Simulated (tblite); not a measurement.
Species: C₆H₁₅N (charge +1 and doublet state).
Cartesian coordinates in Å at the GFN2-xTB level; atoms count from 1:
```
atom  x, y, z in Å
C1    -2.0102    1.0527   -0.6280
C2    -1.2460   -0.2528   -0.7202
C3     0.0236   -0.3666    0.1151
C4    -0.1474    0.1084    1.5456
C5     0.6031   -1.7719    0.0522
C6     1.1092    0.6069   -0.6286
N7     2.3259    0.6978    0.0066
H8    -1.4045    1.8965   -0.9661
H9    -2.8792    1.0145   -1.2805
H10   -2.3487    1.2570    0.3836
H11   -1.0272   -0.4817   -1.7656
H12   -1.9143   -1.0503   -0.3725
H13   -1.0155   -0.3823    1.9843
H14    0.7140   -0.1506    2.1561
H15   -0.3164    1.1803    1.6092
H16    0.7332   -2.1111   -0.9724
H17    1.5538   -1.8430    0.5735
H18   -0.0848   -2.4599    0.5421
H19    0.5949    1.5751   -0.6265
H20    1.2313    0.2248   -1.6418
H21    2.4002    1.1725    0.8936
H22    3.0945    0.1031   -0.2606
```

Computed geometry: GFN2-xTB, gas phase. This method treats the open shell by occupation alone, without spin polarisation.

Take the most abundant isotopes and a rigid rotor. The values belong to one conformer with, in the numbering `[CH3:1][CH2:2][C:3]([CH3:4])([CH3:5])[CH2:6][NH2+:7]`, C1–C2–C3–C4 46°, C2–C3–C6–N7 177°, C3–C6–N7–H -69° and 95°.

Task: Give the principal moments of inertia and the rotational constants in MHz.

Result: Ia = 154.92, Ib = 269.01, Ic = 301.40 u·Å²; 505379 MHz·u·Å²/I gives A = 3262, B = 1879, C = 1677 MHz.

Task: Classify the top.

Result: An asymmetric top: κ = (2 × 1879 − 3262 − 1677)/(3262 − 1677) = -0.75.

Task: What does the inertial defect say?

Result: Not planar: Δ = Ic − Ia − Ib = -122.53 u·Å². For a rigid frame Δ = −2 Σ m c², so Σ m c² = 61.26 u·Å² lies off the ab plane: 22.19 from hydrogen and 39.07 from heavier atoms. The atom farthest from that plane is 1.95 Å away.

Task: Give the other two planar moments, Paa and Pbb, and the rms extents of the mass along the axes.

Result: Paa = Σ m a² = (Ib + Ic − Ia)/2 = 207.74 and Pbb = Σ m b² = (Ia + Ic − Ib)/2 = 93.65 u·Å². With the mass M = 101.12 u, the rms extents √(P/M) along a, b and c are 1.43, 0.96, 0.78 Å.

Task: List the rotational levels J(Ka,Kc) to J = 2 (K).

Result: Above 0(0,0), as E/k:
J = 1: 1(0,1) 0.171, 1(1,1) 0.237, 1(1,0) 0.247
J = 2: 2(0,2) 0.511, 2(1,2) 0.569, 2(1,1) 0.598, 2(2,1) 0.797, 2(2,0) 0.798
The levels of one J sum to (2J + 1)J(J + 1)(A + B + C)/3.

Task: Estimate the classical rotational partition function at 25 K, 50 K and 298.15 K.

Result: Point group C1, symmetry number σ = 1; q = (√π/σ)·√((kT/h)³/(ABC)), k/h = 20836.6 MHz/K: 6570 at 25 K, 18600 at 50 K, 271000 at 298.15 K.

For this open shell read J as N, the rotation without spin; fine and hyperfine splittings come on top. Its GFN2-xTB frequencies are all real (lowest 78 cm⁻¹). No vibrational averaging or centrifugal distortion is included, and the geometry carries the error of its method.

Hardware: one thread, Arm Neoverse V1 (aarch64), shared host. Cost: 0.51 s of wall time. This is the geometry optimisation.
